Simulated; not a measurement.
All-electron atom: Sg33+ in [Xe] 4f14 5d(3/2: 4, 5/2: 1).

Method: Dirac Kohn-Sham, relativistic LDA (MacDonald-Vosko exchange, VWN5 correlation), spin-unpolarised, spherical densities, finite nucleus; Fermi nuclear charge, rms radius 5.97 fm (estimated from 0.836 A^(1/3) + 0.57 fm); computed with a radial shooting solver on a logarithmic mesh with Libxc functionals.

Energy parts (Ry):
| part | energy |
|---|---|
| total | -80255.3481 |
| kinetic | 107913.0538 |
| electron-nucleus | -210749.2404 |
| Hartree | 23474.8071 |
| exchange-correlation | -893.9687 |

Orbitals (lengths in bohr, moments of r in powers of bohr):
orbital	occ.	eigenvalue (Ry)	<r^2>	small-component weight
1s1/2	2	-12105.06	0.0001725	1.77e-01
2s1/2	2	-2456.468	0.002474	4.32e-02
2p1/2	2	-2388.098	0.001634	4.36e-02
2p3/2	4	-1813.181	0.002782	3.43e-02
3s1/2	2	-702.2802	0.01613	1.51e-02
3p1/2	2	-669.9215	0.01421	1.52e-02
3p3/2	4	-532.1587	0.02014	1.24e-02
3d3/2	4	-481.9245	0.01481	1.23e-02
3d5/2	6	-456.5846	0.01633	1.17e-02
4s1/2	2	-245.1485	0.07219	5.87e-03
4p1/2	2	-229.7068	0.07042	5.79e-03
4p3/2	4	-190.7146	0.09429	4.73e-03
4d3/2	4	-166.6180	0.08980	4.52e-03
4d5/2	6	-159.8558	0.09666	4.29e-03
4f5/2	6	-128.1518	0.08313	3.97e-03
4f7/2	8	-126.1664	0.08609	3.87e-03
5s1/2	2	-109.4788	0.2644	2.35e-03
5p1/2	2	-102.5629	0.2726	2.27e-03
5p3/2	4	-90.23227	0.3456	1.93e-03
5d3/2	4	-79.69399	0.3690	1.77e-03
5d5/2	1	-77.59187	0.3898	1.70e-03

The highest occupied level is 5d5/2 at -1055.7 eV. Summed over all electrons, <r^2> = 7.429 bohr^2, which gives a Langevin (diamagnetic) susceptibility term of -5.88 x 10^-6 cm^3/mol. The electron density at the nucleus is 2.009e+07 e/bohr^3.

The calculation behind this took 0.2 s (wall time) on one thread (processor not recorded).
